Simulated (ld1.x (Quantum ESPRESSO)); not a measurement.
**PBE TM dataset for Dy, scalar-relativistic all-electron reference.**

```
Element                 : dysprosium (Dy)
Generator               : ld1.x (Quantum ESPRESSO) 7.5
Type                    : norm-conserving Troullier–Martins (Kleinman–Bylander form)
Functional              : PBE
Relativity              : scalar-relativistic
Frozen core             : [Xe] 4f9
Valence charge          : 3
Reference configuration : 5d1 6s0.5 6p0 (charge +1.5)
Partial waves           : 6s (bound): rc 3.20 bohr; 6p (bound, empty): rc 3.90 bohr; 5d (bound): rc 0.65 bohr
Local potential         : the d channel
Core correction         : Bessel-smoothed model core inside 0.50 bohr
```

All-electron outer shells of the reference configuration (PBE, scalar-relativistic, ld1.x):

| shell | level (eV) | outermost node (bohr) | outermost maximum (bohr) |
| --- | --- | --- | --- |
| 4f | -19.31 | – | 0.53 |
| 6s | -12.41 | 1.53 | 3.04 |
| 5d | -11.61 | 0.76 | 1.86 |
| 6p | -8.30 | 1.83 | 3.85 |

(1) Does this generation succeed?

## Answers

(1) No. ld1.x (Quantum ESPRESSO) 7.5 stopped with "run_pseudo: Errors in PS-KS equation": the pseudo-atom solver did not find the valence states with the expected number of nodes, which is the usual sign of a ghost state. The 5d radius of 0.65 bohr lies inside the outermost node of the all-electron wave at 0.76 bohr. Before that it printed "Warning: n=3, l=2 expected 0 nodes, found 1".

Timing: the calculation behind this lasted 0.46 s of wall time on one thread (processor not recorded).
